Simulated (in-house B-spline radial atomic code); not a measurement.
One electron outside the 1s2 core: Th LXXXVIII (Th87+)

Computed with an all-electron radial atomic-structure program (B-spline basis), no-pair Dirac-Coulomb Hamiltonian, finite nucleus. Rungs: frozen-core Dirac-Hartree-Fock (DHF); Brueckner orbitals from the second-order correlation potential; the same with the Coulomb interaction screened by the core and the hole-particle interaction summed; Breit and QED terms from differences of relaxed Dirac-Fock atoms, where computed. Partial waves beyond l = 6 are extrapolated. The tables show a selection of states; those near core-excited levels, with erratic corrections or far from their DHF start are never shown.

Command:
```bash
python run_mb.py task.json out
```
Settings (nuclear radius in fm, box in bohr, cutoff in hartree):
```
basis_form          2
Z                   90
core_configuration  1s2
rms_radius          5.7848
mass_number         232
speed_of_light      137.036
box_radius          2.4
lmax                6
intervals           56
virtual_cutoff      16200.0
```

Cost of the run: 7.6 s on 1 thread of Intel(R) Xeon(R) Platinum 8375C CPU @ 2.90GHz (shared host).

Removal energies (eV):

```tsv
state	DHF	second order	screened	Breit + QED	final
2s1/2	31197.6	31197.8	31197.8	-75.6	31122.3
2p1/2	30921	30921.7	30921.7	-70.6	30851.1
2p3/2	27121.8	27122.2	27122.2	-25	27097.2
3s1/2	13361	13361	13361	-21.8	13339.2
3p1/2	13287.1	13287.3	13287.3	-19.3	13268
3p3/2	12154.1	12154.2	12154.2	-7.83	12146.3
3d3/2	12134.1	12134.1	12134.1	-0.662	12133.5
3d5/2	11844.9	11844.9	11844.9	-0.814	11844.1
4s1/2	7320.52	?	?	?	?
4p1/2	7291.02	7291.1	7291.1	-	-
4p3/2	6818.61	6818.65	6818.65	-	-
4d3/2	6810.16	?	?	?	?
4f5/2	6686.65	6686.65	6686.65	-	-
4d5/2	6687.03	6687.04	6687.04	-0.406	6686.64
```

**Question.** What does correlation do to 4s1/2?

**Answer.** It adds 0.03044 eV to the removal energy in second order and 0.03055 eV with screening, giving 7320.56 eV before Breit and QED terms, which weren't computed for this state.

**Question.** What does correlation do to 4d3/2?

**Answer.** It adds 0.01722 eV to the removal energy in second order and 0.01733 eV with screening; Breit and QED add -0.403 eV, for a final 6809.77 eV.

**Question.** How does the lowest state compare with the NIST ionisation energy?

**Answer.** 2s1/2 is bound by 31122.3 eV, without recoil; NIST lists 31122.8 ± 0.6 eV (tabulated theory), a difference of -0.53 eV.

Electric-dipole lines from 2s1/2 (reduced matrix elements in atomic units, length form, static core polarisation, sign of DHF taken positive):

| upper | DHF | + core polarisation | + Brueckner | λ (nm) | A (s⁻¹) |
| --- | --- | --- | --- | --- | --- |
| 2p1/2 | 0.03881 | 0.03879 | 0.03878 | 4.5722 | 1.59e+10 |

Magnetic hyperfine constants per unit nuclear g factor (MHz, nucleus as a uniformly magnetised ball; they apply to isotopes with nuclear spin):

| state | DHF | + core polarisation | + Brueckner |
| --- | --- | --- | --- |
| 2s1/2 | 6.404e+07 | 6.466e+07 | 6.467e+07 |
| 2p1/2 | 2.206e+07 | 2.217e+07 | 2.217e+07 |
| 2p3/2 | 1.669e+06 | 1.598e+06 | 1.598e+06 |
| 3s1/2 | 1.884e+07 | 1.901e+07 | 1.901e+07 |
| 3p1/2 | 6.837e+06 | 6.86e+06 | 6.861e+06 |
| 3p3/2 | 524500 | 507000 | 507000 |
